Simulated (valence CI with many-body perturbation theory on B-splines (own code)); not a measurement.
## Rn⁸¹⁺: calculated level list

Level of theory: relativistic CI+MBPT: three valence electrons over a frozen Dirac-Fock core [He], radial functions for each j: 11 s, 11 p, 10 d, 8 f, 5 g, 2 h, with the one-electron correlation potential Σ1, the two-electron term Σ2, the three-electron term Σ3, Breit, model QED; selected CI, second order for the rest, scaled by the run's own slope (own B-spline code, finite nucleus).

The last digits are not significant, and no measured levels were compared; by estimate large intervals hold to a few tenths of a per cent, small ones and those within an open d or f shell to about a per cent.

Levels 1 to 45 of 210, with energies above the lowest level, (2s^2 2p1/2) J=1/2. "Leading %" is the weight of the configuration and term that name the level; weights of strongly mixed levels are sums over their largest components and can fall short. In the jj column 3d3/2^4 stands for four electrons in 3d with j = 3/2. Lifetimes count E1, E2, E3, M1 and M2 decay at the calculated energies, and are blank where another channel may lead or the interval is too uncertain; long ones can be off by a factor of two.

```tsv
No.	Configuration	Term	J	E (eV)	Leading %	Second component	Lifetime	Leading jj
1	2s²2p	²P°	1/2	0	100			2s^2 2p1/2 (100 %)
2	2s2p²	⁴P	1/2	356	47	32 % 2s2p² ²S	25.5 ps	2s 2p1/2^2 (100 %)
3	2s²2p	²P°	3/2	2949	99		2.95 ps	2s^2 2p3/2 (99 %)
4	2s2p²	⁴P	3/2	3202	89	8 % 2s2p² ²D	1.50 ps	2s 2p1/2 2p3/2 (100 %)
5	2s2p²	²D	5/2	3245	65	35 % 2s2p² ⁴P	71.1 ps	2s 2p1/2 2p3/2 (100 %)
6	2s2p²	²P	1/2	3338	68	32 % 2s2p² ⁴P	16.9 fs	2s 2p1/2 2p3/2 (100 %)
7	2s2p²	²D	3/2	3339	60	39 % 2s2p² ²P	18.1 fs	2s 2p1/2 2p3/2 (100 %)
8	2p³	²P°	3/2	3704	49	27 % 2p³ ²D°	24.0 fs	2p1/2^2 2p3/2 (99 %)
9	2s2p²	⁴P	5/2	6168	65	35 % 2s2p² ²D	75.6 fs	2s 2p3/2^2 (100 %)
10	2s2p²	²S	1/2	6303	68	20 % 2s2p² ⁴P	21.8 fs	2s 2p3/2^2 (100 %)
11	2s2p²	²P	3/2	6304	58	32 % 2s2p² ²D	11.5 fs	2s 2p3/2^2 (100 %)
12	2p³	⁴S°	3/2	6590	56	44 % 2p³ ²D°	11.8 fs	2p1/2 2p3/2^2 (100 %)
13	2p³	²D°	5/2	6612	100		12.2 fs	2p1/2 2p3/2^2 (100 %)
14	2p³	²P°	1/2	6685	100		11.2 fs	2p1/2 2p3/2^2 (100 %)
15	2p³	²P°	3/2	9592	51	28 % 2p³ ²D°	7.86 fs	2p3/2^3 (100 %)
16	2s²3s	²S	1/2	15242	98		1.56 fs	2s^2 3s (98 %)
17	2s²3p	²P°	1/2	15357	97		41.4 fs	2s^2 3p1/2 (97 %)
18	2s2p3s	⁴P°	1/2	15481	85	14 % 2s2p3s ²P°	1.74 fs	2s 2p1/2 3s (99 %)
19	2s2p3s	⁴P°	3/2	15513	57	42 % 2s2p3s ²P°	1.58 fs	2s 2p1/2 3s (100 %)
20	2s2p3s	²P°	1/2	15554	95		1.93 fs	2s 2p1/2 3s (99 %)
21	2s2p3p	⁴D	1/2	15577	72	22 % 2s2p3p ²P	2.44 fs	2s 2p1/2 3p1/2 (100 %)
22	2s2p3p	⁴D	3/2	15609	38	35 % 2s2p3p ²D	989 as	2s 2p1/2 3p1/2 (100 %)
23	2s2p3p	⁴P	1/2	15671	44	31 % 2s2p3p ²S	1.77 fs	2s 2p1/2 3p1/2 (99 %)
24	2p²3s	⁴P	1/2	15901	44	32 % 2p²3s ²S	1.96 fs	2p1/2^2 3s (98 %)
25	2p²3p	²P°	1/2	15990	47	37 % 2p²3p ⁴D°	618 as	2p1/2^2 3p1/2 (98 %)
26	2s²3p	²P°	3/2	16227	98		33.3 fs	2s^2 3p3/2 (98 %)
27	2s²3d	²D	3/2	16296	98		285 as	2s^2 3d3/2 (98 %)
28	2s2p3p	⁴P	3/2	16465	31	26 % 2s2p3p ⁴D	3.29 fs	2s 2p1/2 3p3/2 (100 %)
29	2s2p3p	⁴D	5/2	16495	33	25 % 2s2p3p ²D	1.71 fs	2s 2p1/2 3p3/2 (81 %)
30	2s2p3p	²D	3/2	16506	42	25 % 2s2p3p ²P	1.50 fs	2s 2p1/2 3p3/2 (100 %)
31	2s2p3p	²P	1/2	16510	45	21 % 2s2p3p ²S	924 as	2s 2p1/2 3p3/2 (100 %)
32	2s2p3d	⁴F°	3/2	16520	68	14 % 2s2p3d ²D°	1.09 fs	2s 2p1/2 3d3/2 (100 %)
33	2s²3d	²D	5/2	16523	79	8 % 2s2p3p ⁴D	409 as	2s^2 3d5/2 (79 %)
34	2s2p3d	⁴F°	5/2	16556	38	36 % 2s2p3d ²F°	1.83 fs	2s 2p1/2 3d3/2 (100 %)
35	2s2p3d	²P°	3/2	16575	30	24 % 2s2p3d ²D°	244 as	2s 2p1/2 3d3/2 (100 %)
36	2s2p3d	⁴D°	1/2	16580	52	42 % 2s2p3d ²P°	235 as	2s 2p1/2 3d3/2 (100 %)
37	2s2p3d	⁴P°	5/2	16752	32	30 % 2s2p3d ⁴D°	334 as	2s 2p1/2 3d5/2 (100 %)
38	2s2p3d	²F°	7/2	16785	42	35 % 2s2p3d ⁴F°	339 as	2s 2p1/2 3d5/2 (100 %)
39	2s2p3d	²P°	3/2	16799	38	29 % 2s2p3d ²D°	351 as	2s 2p1/2 3d5/2 (94 %)
40	2s2p3d	²F°	5/2	16799	44	27 % 2s2p3d ²D°	338 as	2s 2p1/2 3d5/2 (100 %)
41	2p²3p	²P°	3/2	16881	34	18 % 2p²3p ⁴D°	1.21 fs	2p1/2^2 3p3/2 (93 %)
42	2p²3d	²D	3/2	16930	43	31 % 2p²3d ⁴F	1.77 fs	2p1/2^2 3d3/2 (98 %)
43	2p²3d	²D	5/2	17163	37	18 % 2p²3d ⁴D	342 as	2p1/2^2 3d5/2 (98 %)
44	2s2p3s	⁴P°	5/2	18440	100		2.35 fs	2s 2p3/2 3s (100 %)
45	2s2p3s	²P°	3/2	18475	75	25 % 2s2p3s ⁴P°	1.36 fs	2s 2p3/2 3s (100 %)
```

The ionisation energy to 2s² ¹S0 of the next ion comes out as 26822 eV (NIST: 26830 ± 160 eV (theoretical)). All 210 levels together are meant to be complete up to 23665 eV.

Time and hardware: the run behind this needed 95 s on one thread of Arm Neoverse V1. The host was shared with other jobs, which can slow a run.
